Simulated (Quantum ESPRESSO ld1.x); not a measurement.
Fm90+, configuration [Ne]. All-electron calculation, Dirac Kohn-Sham, PBEsol, spin-unpolarised, spherical densities, point nucleus. Program: ld1.x of Quantum ESPRESSO 7.5.

Unscreened Slater integrals over Kohn-Sham orbitals (eV). Large and small components are both included. Empty in this configuration: 3p1/2, 3p3/2, 3s1/2.

F0(3p3/2,3p3/2): 192.91
F2(3p3/2,3p3/2): 94.424
F0(3p3/2,3p1/2): 205.44
G2(3p3/2,3p1/2): 90.985
F0(3p3/2,3s1/2): 198.17
G1(3p3/2,3s1/2): 125.34
F0(3p3/2,2p3/2): 255.09
F2(3p3/2,2p3/2): 69.734
G0(3p3/2,2p3/2): 28.588
G2(3p3/2,2p3/2): 31.309
F0(3p3/2,2p1/2): 268.21
G2(3p3/2,2p1/2): 30.279
F0(3p1/2,3p1/2): 222.36
F0(3p1/2,3s1/2): 212.37
G1(3p1/2,3s1/2): 126.19
F0(3p1/2,2p3/2): 285.52
G2(3p1/2,2p3/2): 33.177
F0(3p1/2,2p1/2): 304.03
G0(3p1/2,2p1/2): 40.141
F0(3s1/2,3s1/2): 204.68
F0(3s1/2,2p3/2): 264.57
G1(3s1/2,2p3/2): 28.430
F0(3s1/2,2p1/2): 278.49
G1(3s1/2,2p1/2): 28.890
F0(2p3/2,2p3/2): 496.66
F2(2p3/2,2p3/2): 235.67
F0(2p3/2,2p1/2): 553.52
G2(2p3/2,2p1/2): 218.33
F0(2p1/2,2p1/2): 645.12

The run behind this took 0.61 s of wall time on one thread (processor not recorded).
